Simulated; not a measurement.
Values are calculated unless marked as measured or tabulated.
Ge4+, configuration [Ar] 3d10. Level of theory: scalar-relativistic Kohn-Sham, SCAN, spin-polarised, spherical densities, finite nucleus; meta-GGA in the generalised Kohn-Sham scheme; Fermi nuclear charge, rms radius 4.0742 fm (a radial shooting solver on a logarithmic mesh with Libxc functionals).

Normalised radial functions P(r) = r R(r), r in bohr:

r,3d
0.001572,0.0000
0.001983,0.0000
0.002521,0.0000
0.003179,0.0000
0.004042,0.0000
0.005097,0.0001
0.006479,0.0001
0.008171,0.0002
0.01039,0.0005
0.0131,0.0009
0.01665,0.0018
0.021,0.0034
0.0267,0.0066
0.03367,0.0122
0.04246,0.0223
0.05398,0.0409
0.06808,0.0715
0.08654,0.1234
0.1091,0.2017
0.1387,0.3196
0.175,0.4734
0.2224,0.6669
0.2805,0.8681
0.3566,1.0489
0.4497,1.1531
0.5717,1.1508
0.721,1.0369
0.9093,0.8410
1.156,0.6019
1.458,0.3782
1.853,0.1948
2.337,0.0815

3d: eigenvalue -78.587 eV, 0 radial nodes, <r> = 0.714 bohr, 90 % of the charge inside 1.20 bohr.

The run behind this took 0.19 s of wall time on one thread (processor not recorded).
